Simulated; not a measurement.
`COCCC#N` + H₂Se → `N#CC[SeH]` + `COC` at 500 K and 1 bar (substitution at a C–C bond).

Computed with an electronic-structure code on PBE0-D4/def2-TZVP structures; ΔE is electronic, products minus reactants. CCSD(T)/CBS is the MP2 limit (def2-TZVPP, def2-QZVPP) plus CCSD(T) − MP2 in def2-TZVPP, frozen cores. For Se outer-core shells are correlated without core-valence functions, which leaves a few kJ/mol of doubt a bond. Scalar relativity is left out up to krypton. Each species was taken in one conformer, which may not be the lowest.

```tsv
species	CCSD(T)/CBS energy (Eh)	H − E (kJ/mol)	S (J/(mol·K))
`COCCC#N`	-286.26223	329.5	408.9
H₂Se	-2401.89790	53.1	237.8
`N#CC[SeH]`	-2533.28529	148.7	354.9
`COC`	-154.86276	238.9	303.2
```

H − E and S are ideal-gas, rigid-rotor, harmonic terms from PBE0-D4/def2-TZVP, for one conformer and one mirror image of each species. 1 Eh = 2625.50 kJ/mol, R = 8.31446 J/(mol·K).

Q: By hand: ΔE, ΔH, ΔS and ΔG.

A: ΔE = (-2533.28529) + (-154.86276) − (-286.26223) − (-2401.89790) = 0.01208 Eh = 31.7 kJ/mol. Δ(H − E) = 148.7 + 238.9 − 329.5 − 53.1 = 5.0, so ΔH = 36.7 kJ/mol. ΔS = 354.9 + 303.2 − 408.9 − 237.8 = 11.4 J/(mol·K). ΔG = 36.7 − 500 × (11.4)/1000 = 31.0 kJ/mol.

Q: By hand: the equilibrium constant, and the temperature at which ΔG would vanish if ΔH and ΔS stayed fixed.

A: log₁₀ K = −ΔG/(RT ln 10) = -3.2. ΔG = 0 at ΔH/ΔS = 3219 K, far beyond where these terms or the molecules hold.

The number of gas molecules stays the same, so ΔS is small and ΔH decides. A doubt of 5 kJ/mol in ΔE shifts log₁₀ K by 0.5 here. Other conformers and mirror images would add mixing entropy, several J/(mol·K) or more a flexible species. These are equilibria of isolated gas molecules and say nothing of rates. Largest T1 diagnostic: 0.012 (customary marks: 0.02 for closed shells, 0.045 for open ones).

Wall times of runs on species here (3 to 13 atoms): PBE0-D4/def2-TZVPP single point (4 runs), 0.56 to 2.9 s each; PBE0-D4/def2-TZVP relaxation (4 runs), 3.7 to 20 s each; MP2/def2-QZVPP single point (3 runs), 7 to 19 s each; PBE0-D4/def2-TZVP vibrational analysis (4 runs), 4.5 s to 2 min each. They ran on 2 to 4 threads of various AMD EPYC, Arm Neoverse and Intel Xeon processors. The hosts were shared, so the times are rough. The program was a development build.
